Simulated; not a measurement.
Species: Mg5+. Configuration: [He] 2s1 2p3 3s1 (not the ground configuration). Calculated with a radial shooting solver on a logarithmic mesh with Libxc functionals: non-relativistic Kohn-Sham, r2SCAN, spin-unpolarised, spherical densities, point nucleus; meta-GGA in the generalised Kohn-Sham scheme.

Local quantities along the radius. ELF = 1/(1 + alpha^2) is the electron localisation function; alpha = (tau - tau_W)/tau_unif compares the Pauli kinetic energy density with that of the uniform gas; r v_xc is r times the local exchange-correlation potential (hartree bohr, multiplicative part alone); 4 pi r^2 rho is in e/bohr; s = |grad rho|/(2 (3 pi^2)^(1/3) rho^(4/3)) is the reduced gradient.

r (bohr)    ELF     alpha    r v_xc  4 pi r^2 rho       s
0.005221  1.000  0.005555  -0.09079        0.3265  0.3938
0.006584  1.000  0.005805   -0.1056        0.5026  0.3981
0.008237  1.000  0.006123   -0.1232        0.7561  0.4032
0.01039   1.000  0.006565   -0.1454         1.142  0.4101
0.013     1.000  0.007145   -0.1713         1.679  0.4185
0.01626   1.000  0.007946   -0.2021         2.431  0.4292
0.0205    1.000  0.009129   -0.2397         3.493  0.4435
0.02565   1.000   0.01081   -0.2819         4.835  0.4614
0.03209   1.000   0.01337   -0.3296         6.490  0.4846
0.04047   1.000   0.01765   -0.3841         8.456  0.5163
0.05063   0.999   0.02474   -0.4399         10.40  0.5569
0.06386   0.999   0.03842   -0.4985         12.12  0.6135
0.07989   0.996   0.06538   -0.5532         13.04  0.6870
0.09995   0.984    0.1258   -0.6075         12.88  0.7846
0.126     0.925    0.2841   -0.6691         11.45  0.9109
0.1577    0.680    0.6865   -0.5977         9.280   1.028
0.1973    0.288     1.571   -0.4175         7.191   1.026
0.2488    0.155     2.337   -0.5163         6.063  0.7538
0.3113    0.250     1.734   -0.6482         6.232  0.4688
0.3925    0.527    0.9470   -0.7713         6.950  0.4451
0.4911    0.702    0.6512   -0.8470         6.958  0.6015
0.6144    0.706    0.6452   -0.8539         5.641  0.8691
0.7748    0.461     1.082   -0.5897         3.450   1.277
0.9694    0.092     3.142   -0.4192         1.747   1.597
1.222     0.044     4.667   -0.4914         1.037   1.110
1.529     0.360     1.333   -0.8202        0.8823  0.9380
1.913     0.931    0.2731   -0.6148        0.6233   1.610
2.413     0.996   0.06507   -0.5143        0.2565   3.179
3.019     1.000   0.02064   -0.1850       0.05695   6.970
3.777     1.000  0.009033    0.8356      0.005923   18.67
4.763     1.000  0.005444    0.8430     0.0002182   69.02

On this mesh the ELF has minima near r = 0.25, 1.1 bohr, which separate the shells, and maxima near 0.55 (0.72).

The run behind this needed 0.04 s (wall time) on one thread (processor not recorded).
